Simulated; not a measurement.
The mean radii <r> (bohr) of the occupied orbitals of an atom or ion are listed with their occupations. Method: scalar-relativistic Kohn-Sham, LDA (Slater exchange, VWN5 correlation), spin-polarised, spherical densities, finite nucleus; Fermi nuclear charge, rms radius of each element as measured or else 0.836 A^(1/3) + 0.57 fm; computed with a radial shooting solver on a logarithmic mesh with Libxc functionals.

| orbital | occ. | <r> |
|---|---|---|
| 1s up | 1 | 0.01220 |
| 1s down | 1 | 0.01220 |
| 2s up | 1 | 0.05067 |
| 2s down | 1 | 0.05066 |
| 2p up | 3 | 0.04804 |
| 2p down | 3 | 0.04803 |
| 3s up | 1 | 0.1238 |
| 3s down | 1 | 0.1238 |
| 3p up | 1 | 0.1265 |

Name the element and its charge. Open shells, if any, are filled with parallel spins first.

Answer. Z = 99, einsteinium, charge +86: Es86+ in [Ne] 3s2 3p1. The 1s radius gives Z: for a bare nucleus <r> = (2 gamma + 1)/(2Z) with gamma = sqrt(1 - (Z/c)^2), 0.01203 bohr for Z = 99, and screening makes it slightly larger (0.01220 here). The occupations add up to 13, and the charge is Z minus that.

Timing: the run behind this needed 0.13 s on one thread (processor not recorded).
